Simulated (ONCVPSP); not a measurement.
Building the ONCV potential for uranium (PBE, scalar-relativistic).

```
Element                 : uranium
Generator               : ONCVPSP 4.0.1
Type                    : optimised norm-conserving Vanderbilt (ONCV)
Functional              : PBE
Relativity              : scalar-relativistic
Frozen core             : [Xe] 4f14 5d10
Valence charge          : 14
Reference configuration : 5f3 6s2 6p6 6d1.5 7s1.5
Partial waves           : 6s+7s: rc 2.60 bohr, ncon 4, nbas 7, qcut 4.6 1/bohr, 3 projectors, debl 2.7 Ha; 6p: rc 3.00 bohr, ncon 3, nbas 6, qcut 3.9 1/bohr, 1 projector; 6d: rc 4.00 bohr, ncon 4, nbas 9, qcut 4.4 1/bohr, 2 projectors, debl 3.2 Ha; 5f: rc 1.20 bohr, ncon 4, nbas 8, qcut 9.1 1/bohr, 1 projector
Local potential         : polynomial inside 1.10 bohr (lpopt 5, dvloc0 0 Ha)
Core correction         : none
```

All-electron outer shells of the reference configuration (PBE, scalar-relativistic, ld1.x):

```tsv
shell	level (eV)	outermost node (bohr)	outermost maximum (bohr)
5d	-98.55	0.43	0.80
6s	-47.41	0.78	1.35
6p	-22.83	0.89	1.61
7s	-4.06	1.75	3.50
5f	-2.92	0.44	1.05
6d	-2.08	1.07	2.44
```

What the tests gave:

| Property | Result |
| --- | --- |
| Cutoffs needed | 117 Ha and 186 Ha (the cutoffs (Ha) at which the residual kinetic energy of the hardest occupied pseudo-wave falls to 1 and 0.1 mHa per electron) |
| Ghost test | ghosts flagged at negative energy: s at -151.8 eV, p at -129.4 eV; GHOST(+) flagged for d at 62.3 eV; a true bound ghost makes a file unfit for plane-wave use |
| Largest excitation error | -48 meV (all-electron minus pseudo) for 5f4 6s2 6p6 6d0 7s1, out of 4 test configurations |

Generation and tests took about 5.9 s on one core of a shared server CPU.
